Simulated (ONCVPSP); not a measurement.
**Pseudopotential generation for Cr: ONCV, PBE, scalar-relativistic.**

The input file (ONCVPSP 4.0.1):

```
# ATOM AND REFERENCE CONFIGURATION
# atsym  z   nc   nv     iexc    psfile
  Cr 24.00    3    4        4      upf
#
#   n    l    f
    1    0    2.00
    2    0    2.00
    2    1    6.00
    3    0    2.00
    3    1    6.00
    3    2    5.00
    4    0    1.00
#
# PSEUDOPOTENTIAL AND OPTIMIZATION
# lmax
    2
#
#   l,   rc,      ep,       ncon, nbas, qcut
    0    1.80    0.00    4    8    6.50
    1    1.05    0.00    4    7    7.70
    2    1.05    0.00    4    7   10.30
#
# LOCAL POTENTIAL
# lloc, lpopt,  rc(5),   dvloc0
    2    5    1.05    0.00
#
# VANDERBILT-KLEINMAN-BYLANDER PROJECTORs
# l, nproj, debl
    0    2    0.70
    1    2    3.10
    2    0    2.50
#
# MODEL CORE CHARGE
# icmod, fcfact, rcfact
    3    1.75    1.75
#
# LOG DERIVATIVE ANALYSIS
# epsh1, epsh2, depsh
   -4.00    5.00    0.02
#
# OUTPUT GRID
# rlmax, drl
    6.00    0.01
#
# TEST CONFIGURATIONS
# ncnf
    4
# nvcnf
#   n    l    f
    4
    3    0    2.00
    3    1    6.00
    3    2    5.00
    4    0    0.00
#
    4
    3    0    2.00
    3    1    6.00
    3    2    4.00
    4    0    0.00
#
    4
    3    0    2.00
    3    1    6.00
    3    2    3.00
    4    0    0.00
#
    4
    3    0    2.00
    3    1    6.00
    3    2    2.00
    4    0    0.00
#
```

Command:

```bash
oncvpsp.x < Cr.dat > Cr.out
```

The program printed (shortened: citation, most of the input echo, consistency checks and plot data are left out):

```
ONCVPSP  (Optimized Norm-Conservinng Vanderbilt PSeudopotential)
scalar-relativistic version 4.0.1

#   n    l    f        energy (Ha)
    1    0    2.00    -2.1612152E+02
    2    0    2.00    -2.4517176E+01
    2    1    6.00    -2.0605301E+01
    3    0    2.00    -2.7191384E+00
    3    1    6.00    -1.6700090E+00
    3    2    5.00    -1.0706025E-01
    4    0    1.00    -1.4726729E-01

Reference configufation results
  iterations    45
  all-electron total energy (Ha)   -1.05052795D+03

Begin loop to  construct optimized pseudo wave functions
and semi-local pseudopoentials for all angular momenta

Calculating optimized projector #   1

 for l=   0

    Fraction of norm inside rc  0.983825
    Optimizing pswf for qcut=   6.51 a_B^-1,  ecut=  21.16 Ha
    Residual kinetic energy error=  3.50D-07 Ha

    Energy error per electron        Cutoff
         Ha          eV             Ha
         0.01000     0.27211        7.79
         0.00100     0.02721       10.33
         0.00010     0.00272       12.39
         0.00001     0.00027       14.02

Calculating optimized projector #   2

 for l=   0

    Fraction of norm inside rc  0.075169
    Optimizing pswf for qcut=   6.51 a_B^-1,  ecut=  21.16 Ha
    Residual kinetic energy error=  3.11D-06 Ha

    Energy error per electron        Cutoff
         Ha          eV             Ha
         0.01000     0.27211        5.14
         0.00100     0.02721        7.60
         0.00010     0.00272       10.02
         0.00001     0.00027       18.78

   Wellstate for l =  1  n =  5
     eigenvalue =   1.4300
     asymptotic potential =   1.9300
     half-point radius =  3.7026

Calculating optimized projector #   1

 for l=   1

    Fraction of norm inside rc  0.645960
    Optimizing pswf for qcut=   7.69 a_B^-1,  ecut=  29.60 Ha
    Residual kinetic energy error=  2.52D-04 Ha

    Energy error per electron        Cutoff
         Ha          eV             Ha
         0.01000     0.27211       19.31
         0.00100     0.02721       24.67
         0.00010     0.00272       74.47
         0.00001     0.00027      131.54

Calculating optimized projector #   2

 for l=   1

    Fraction of norm inside rc  0.044361
    Optimizing pswf for qcut=   7.69 a_B^-1,  ecut=  29.60 Ha
    Residual kinetic energy error=  6.52D-05 Ha

    Energy error per electron        Cutoff
         Ha          eV             Ha
         0.01000     0.27211       16.07
         0.00100     0.02721       21.90
         0.00010     0.00272       27.65
         0.00001     0.00027       73.04

Calculating optimized projector #   1

 for l=   2

    Fraction of norm inside rc  0.396268
    Optimizing pswf for qcut=  10.31 a_B^-1,  ecut=  53.17 Ha
    Residual kinetic energy error=  3.66D-03 Ha

    Energy error per electron        Cutoff
         Ha          eV             Ha
         0.01000     0.27211       47.34
         0.00100     0.02721       95.09
         0.00010     0.00272      156.11
         0.00001     0.00027      222.12

Construct Vanderbilt / Kleinmman-Bylander projectors

B matrix Hermiticity error, ll=   0
   1   2    1.7951E-04

  Orthonormal projector coefficients  1.4923E+01  2.5590E+00

B matrix Hermiticity error, ll=   1
   1   2   -3.0160E-04

  Orthonormal projector coefficients -1.1255E+01  9.1135E+00

Model core correction analysis
  based on d2Exc/dn_idn_j

d2excae - all-electron derivatives

   -4.180235D-02   -3.826241D-02   -2.366861D-02   -1.802919D-03
   -3.826274D-02   -3.623130D-02   -2.358604D-02   -2.225101D-03
   -2.366913D-02   -2.358634D-02   -2.132439D-02   -1.001994D-02
   -1.802591D-03   -2.224368D-03   -1.001582D-02   -3.307254D-02

d2excps - pseudofunction derivatives with no core correction

   -5.251877D-02   -3.883655D-02   -2.520963D-02   -2.601255D-03
   -3.883783D-02   -3.762651D-02   -2.592330D-02   -2.217612D-03
   -2.521002D-02   -2.592361D-02   -2.269635D-02   -1.005649D-02
   -2.601865D-03   -2.216875D-03   -1.005238D-02   -3.312049D-02

rms 2nd derivative error    2.918548E-03

rmatch, rhocmatch    0.4598   30.1995

Teter function model core charge with specified parameters

d2excps - pseudofunction derivatives with core correction

   -3.934517D-02   -3.468780D-02   -2.304630D-02   -1.813170D-03
   -3.468771D-02   -3.501289D-02   -2.429041D-02   -1.989341D-03
   -2.304647D-02   -2.429067D-02   -2.162292D-02   -9.942747D-03
   -1.812821D-03   -1.988588D-03   -9.938632D-03   -3.307303D-02

rms 2nd derivative error    1.480298E-03

Pseudoatom total energy  -87.395643

Diagnostic tests using Vanderbilt-Kleinman-Bylander pseudopotentials
  1 or more projectors used as specified by nproj input data

   l    rcore       rmatch      e in        delta e   norm test  slope test

   0   1.8093397   1.8642752  -2.7191384   0.0000019   1.0001433   1.0001228
   0   1.8093397   1.8642752  -0.1472673   0.0000010   1.0000170   1.0000131

   1   1.0560922   1.0881575  -1.6700090  -0.0000418   1.0001943   1.0002219
   1   1.0560922   1.0881575   1.4299910  -0.0000396   1.0001852   1.0001852

   2   1.0560922   1.0881575  -0.1070602   0.0000110   1.0000123   0.9999877

 Testing for bound ghosts
   n   l    E NL Schr. Eq   E Basis Diag.   E Cutoff

   1   0       -2.719137       -2.718254     80.98
   2   0       -0.147266       -0.100967     80.98

   2   1       -1.670051       -1.667811    199.06

 Testing for highly-localized positive-energy ghosts
       l    <radius>/rc     E Basis Diag.   E Cutoff

       0        0.707690        4.558097     80.98  WARNING - GHOST(+)

       1        0.897544       10.099086    199.06  WARNING - GHOST(+)

Test configuration 0

   n   l     f        eae           eps        diff
   1   0  2.0000 -216.12151506
   2   0  2.0000  -24.51717551
   2   1  6.0000  -20.60530078
   3   0  2.0000   -2.71913842   -2.71913652    1.90D-06
   3   1  6.0000   -1.67000899   -1.67005079   -4.18D-05
   3   2  5.0000   -0.10706025   -0.10704927    1.10D-05
   4   0  1.0000   -0.14726729   -0.14726627    1.01D-06

    Total energies and differences
      AE_ref= -1.05052795D+03  AE_tst= -1.05052795D+03  dif=  0.00D+00
      PS_ref= -8.73956427D+01  PS_tst= -8.73956427D+01  dif=  4.26D-14
      PSP excitation error= -4.26D-14

Test configuration 1

   n   l     f        eae           eps        diff
   1   0  2.0000 -216.38041077
   2   0  2.0000  -24.76630002
   2   1  6.0000  -20.85527375
   3   0  2.0000   -2.97610283   -2.97573367    3.69D-04
   3   1  6.0000   -1.92842173   -1.92831963    1.02D-04
   3   2  5.0000   -0.36288425   -0.36287514    9.11D-06

    Total energies and differences
      AE_ref= -1.05052795D+03  AE_tst= -1.05027432D+03  dif=  2.54D-01
      PS_ref= -8.73956427D+01  PS_tst= -8.71420263D+01  dif=  2.54D-01
      PSP excitation error=  1.50D-05

Test configuration 2

   n   l     f        eae           eps        diff
   1   0  2.0000 -216.90515256
   2   0  2.0000  -25.30647823
   2   1  6.0000  -21.39391800
   3   0  2.0000   -3.49658088   -3.49850694   -1.93D-03
   3   1  6.0000   -2.44236908   -2.44312883   -7.60D-04
   3   2  4.0000   -0.83993251   -0.84017664   -2.44D-04

    Total energies and differences
      AE_ref= -1.05052795D+03  AE_tst= -1.04968441D+03  dif=  8.44D-01
      PS_ref= -8.73956427D+01  PS_tst= -8.65519862D+01  dif=  8.44D-01
      PSP excitation error= -1.10D-04

Test configuration 3

psatom: WARNING lschvkbb convergence error n,l,iter=   3   2   3
ea(ii),et,emin,emax -1.070493E-01 -1.177542E-01 -1.177542E-01 -1.177542E-01
run_config: WARNING for fully non-local PS atom, stg. 1
 WARNING no output for configuration 4

Test configuration 4

psatom: WARNING lschvkbb convergence error n,l,iter=   3   2   3
ea(ii),et,emin,emax -1.070493E-01 -1.177542E-01 -1.177542E-01 -1.177542E-01
run_config: WARNING for fully non-local PS atom, stg. 1
 WARNING no output for configuration 5
```

The run took about 2.3 s on one core of a shared server CPU.
